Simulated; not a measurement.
Consider the substitution at a C–Si bond: `C[SiH]1N=C1F` + `B1CN1` → `CN1BC1` + `FC1=N[SiH2]1`.

Calculated with an electronic-structure code (gas phase, PBE0-D4/def2-TZVP geometries, no zero-point term in ΔE). CCSD(T)/CBS adds triple-zeta CCSD(T) − MP2 to the extrapolated MP2 energy (def2 sets, frozen cores). This one scheme is used for every species. DFT in def2-TZVPP. B3LYP here is the variant with VWN-RPA as its local correlation; programs differ in this.

(1) Is it downhill or uphill in electronic energy at CCSD(T)/CBS, and by how much? (Best estimate.)

(2) What do these levels give: B3LYP-D4, r2SCAN0-D4, B2PLYP, revPBE, BLYP, PBE0? (Estimate.)

(3) What do rigid-rotor, harmonic-oscillator terms from PBE0-D4/def2-TZVP frequencies (298.15 K, 1 bar) make of the CCSD(T)/CBS value? (Best estimate.)

Largest T1 diagnostic among the species: 0.016.

Results:

(1) The calculation gave: Uphill: ΔE = +16.0 kcal/mol.

(2) The program gave: B3LYP-D4 14.8, r2SCAN0-D4 16.5, B2PLYP 15.1, revPBE 14.8, BLYP 14.1, PBE0 15.6 kcal/mol.

(3) The calculation gave: ΔZPE = 0.0 kcal/mol, ΔH = +15.5 kcal/mol, ΔS = -8 J/(mol·K), ΔG = +16.1 kcal/mol.

Leaving LDA and LC-ωPBE aside and taking each functional with its dispersion term where it has one, the values, not all of them listed here, spread over 2.5 kcal/mol, from BLYP-D4 to ωB97M-V. From BLYP to BHLYP (50 % exact exchange), in def2-TZVPP and without D4, ΔE moves by +1.0 kcal/mol.

Wall times of runs on species here (6 to 10 atoms): BLYP-D4/def2-TZVPP single point (4 runs), 0.9 to 3 s each; B3LYP-D4/def2-TZVPP single point (4 runs), 1.2 to 6.5 s each; wB97M-V/def2-TZVPP single point (4 runs), 3.2 to 17 s each; PBE0-D4/def2-TZVP vibrational analysis (4 runs), 29 s to 3.3 min each. They ran on 2 threads of various AMD EPYC, Arm Neoverse and Intel Xeon processors. The hosts were shared with other jobs. The program was a development build.
